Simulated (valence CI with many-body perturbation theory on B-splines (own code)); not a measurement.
Cf82+: fill in the table

Calculated by relativistic CI+MBPT: six valence electrons over a frozen Dirac-Fock core [Ne], radial functions for each j: 9 s, 9 p, 8 d, 6 f, 3 g, 1 h, with the one-electron correlation potential Σ1, the two-electron term Σ2, the three-electron term Σ3, Breit, model QED; selected CI, second order for the rest, scaled by the run's own slope (own B-spline code, finite nucleus).

No measured spectrum was set against this ion. As an estimate, large intervals hold to a few tenths of a per cent, small ones and those within an open d or f shell to about a per cent. Among the levels kept, up to 1400 cm⁻¹ of a level comes from second order outside the variational space, and about a tenth of that is noise between levels of different J, which matters for small intervals.

```
                         Level  E (× 10³ cm⁻¹)
    (3s^2 3p1/2^2 3p3/2^2) J=2            0.00
    (3s^2 3p1/2^2 3p3/2^2) J=0          231.37
(3s^2 3p1/2^2 3p3/2 3d3/2) J=2          2736.8
(3s^2 3p1/2^2 3p3/2 3d3/2) J=3               ?
(3s^2 3p1/2^2 3p3/2 3d3/2) J=1          2843.6
(3s^2 3p1/2^2 3p3/2 3d3/2) J=0          2846.8
(3s^2 3p1/2^2 3p3/2 3d5/2) J=4               ?
(3s^2 3p1/2^2 3p3/2 3d5/2) J=2          5246.9
(3s^2 3p1/2^2 3p3/2 3d5/2) J=3          5443.8
(3s^2 3p1/2^2 3p3/2 3d5/2) J=1          5583.7
    (3s^2 3p1/2^2 3d3/2^2) J=2               ?
    (3s^2 3p1/2^2 3d3/2^2) J=0          5895.8
(3s^2 3p1/2^2 3d3/2 3d5/2) J=3          8066.8
(3s^2 3p1/2^2 3d3/2 3d5/2) J=2               ?
(3s^2 3p1/2^2 3d3/2 3d5/2) J=4          8234.7
(3s^2 3p1/2^2 3d3/2 3d5/2) J=1          8262.4
    (3s^2 3p1/2^2 3d5/2^2) J=4           10634
    (3s^2 3p1/2^2 3d5/2^2) J=2           10751
    (3s^2 3p1/2^2 3d5/2^2) J=0               ?
      (3s^2 3p1/2 3p3/2^3) J=1               ?
```

Levels are named by their leading jj configuration (3d3/2^4 stands for four electrons in 3d with j = 3/2), which in mixed levels can hold well under half, so a name can repeat and another be missing.

Task: The levels stand in rising order. What does the calculation give for the missing energies?

Result: (3s^2 3p1/2^2 3p3/2 3d3/2) J=3 2840.1; (3s^2 3p1/2^2 3p3/2 3d5/2) J=4 5140.9; (3s^2 3p1/2^2 3d3/2^2) J=2 5594.2; (3s^2 3p1/2^2 3d3/2 3d5/2) J=2 8192.1; (3s^2 3p1/2^2 3d5/2^2) J=0 11051; (3s^2 3p1/2 3p3/2^3) J=1 11437.

Time and hardware: the run behind this took 7.5 min on one thread of Intel Xeon at 2.3 GHz. The host was shared with other jobs.
